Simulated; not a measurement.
Calculated with an electronic-structure code (gas phase, PBE0-D4/def2-TZVP geometries, no zero-point term in ΔE). CCSD(T)/CBS adds triple-zeta CCSD(T) − MP2 to the extrapolated MP2 energy (def2 sets, frozen cores). DFT in def2-TZVPP. B3LYP here is the variant with VWN-RPA as its local correlation; programs differ in this. Scalar relativity is left out up to krypton. Each species was taken in one conformer, which may not be the lowest.

Consider the redistribution: `O[SiH2][O][ZnH]` + `CO[SiH](O)[SiH3]` → `[SiH3][O][ZnH]` + `CO[SiH](O)[SiH2]O`.

`O[SiH2][O][ZnH]`:

Cartesian coordinates in Å:
```
O -1.328 0.183 -0.254
Si -0.069 -0.883 -0.435
O 1.206 -0.163 0.232
Zn 1.244 1.447 1.002
H -2.192 -0.058 -0.589
H 0.153 -1.156 -1.882
H -0.394 -2.164 0.253
H 1.380 2.795 1.673
```

`CO[SiH](O)[SiH3]`:

Cartesian coordinates in Å:
```
C 1.770 0.037 1.511
O 0.885 -0.395 0.500
Si -0.301 0.544 -0.135
O -1.477 0.927 0.956
Si -1.135 -0.701 -1.936
H 2.592 -0.678 1.576
H 2.184 1.026 1.284
H 1.266 0.084 2.481
H 0.259 1.871 -0.505
H -2.049 0.219 1.257
H -1.810 -1.930 -1.431
H -0.045 -1.102 -2.863
H -2.138 0.096 -2.694
```

`[SiH3][O][ZnH]`:

```xyz
7

Si    0.384   -0.547   -0.936
O    -0.057   -0.192    0.579
Zn   -0.690    0.917    1.794
H    -0.688   -0.202   -1.916
H     0.667   -2.004   -1.054
H     1.612    0.199   -1.336
H    -1.227    1.829    2.870
```

`CO[SiH](O)[SiH2]O`:

Cartesian coordinates in Å:
```
C -0.037 0.883 -2.001
O -0.842 -0.005 -1.256
Si -0.985 0.063 0.378
O -2.266 -0.852 0.835
Si 0.878 -0.872 1.452
O 2.179 -0.115 0.751
H 1.027 0.691 -1.831
H -0.258 0.736 -3.059
H -0.248 1.928 -1.743
H -1.182 1.502 0.742
H -3.129 -0.620 0.486
H 0.860 -0.637 2.927
H 0.950 -2.349 1.253
H 3.053 -0.352 1.066
```

```csv
level,ΔE (kcal/mol),difference from CCSD(T)/CBS
PBE-D4,10.4,0.1
r2SCAN-D4,10.9,0.6
PBE0-D4,10.2,-0.1
B3LYP-D4,9.4,-0.9
ωB97X-V,9.8,-0.5
ωB97M-V,10.4,0.1
B2PLYP,9.7,-0.6
PBE,10.5,0.2
r2SCAN,11.0,0.7
PBE0,10.4,0.1
B3LYP,9.4,-0.9
HF/def2-TZVPP,8.7,-1.6
MP2/def2-TZVPP,10.0,-0.3
SCS-MP2/def2-TZVPP,9.5,-0.8
CCSD/def2-TZVPP,10.1,-0.2
CCSD(T)/def2-TZVPP,10.4,0.1
HF/def2-QZVPP,8.6,-1.7
MP2/def2-QZVPP,9.9,-0.4
SCS-MP2/def2-QZVPP,9.4,-0.9
HF/CBS(def2),8.6,-1.7
MP2/CBS(def2),9.9,-0.4
CCSD/CBS(def2),9.9,-0.4
CCSD(T)/CBS,10.3,0
```

Largest T1 diagnostic among the species: 0.016.

In def2-TZVPP, CCSD(T) changes the Hartree–Fock value by +1.7 kcal/mol (the triples alone add +0.3 kcal/mol) and MP2 by +1.3 kcal/mol.

CCSD(T)/CBS has its own doubt, a few kJ/mol, so smaller differences from it don't rank the levels.

Wall-clock times of runs on species here (7 to 14 atoms): PBE-D4/def2-TZVPP single point (4 runs), 1.1 to 3.6 s each on 2 to 4 threads, plus one NVIDIA H100 GPU for one of the runs; B3LYP-D4/def2-TZVPP single point (4 runs), 1.9 to 7.5 s each on 2 to 4 threads, plus one NVIDIA H100 GPU for one of the runs; MP2/def2-QZVPP single point (2 runs), 4.3 to 38 s each on 2 to 4 threads, plus one NVIDIA H100 GPU for one of the runs; CCSD(T)/def2-TZVPP single point (2 runs), 4.9 s to 5.9 min each on 2 to 4 threads, plus one NVIDIA H100 GPU for one of the runs. They ran on AMD EPYC 7R13 or Intel Xeon 6975P-C (where recorded). Some hosts and some GPUs were shared, and the program was a development build.
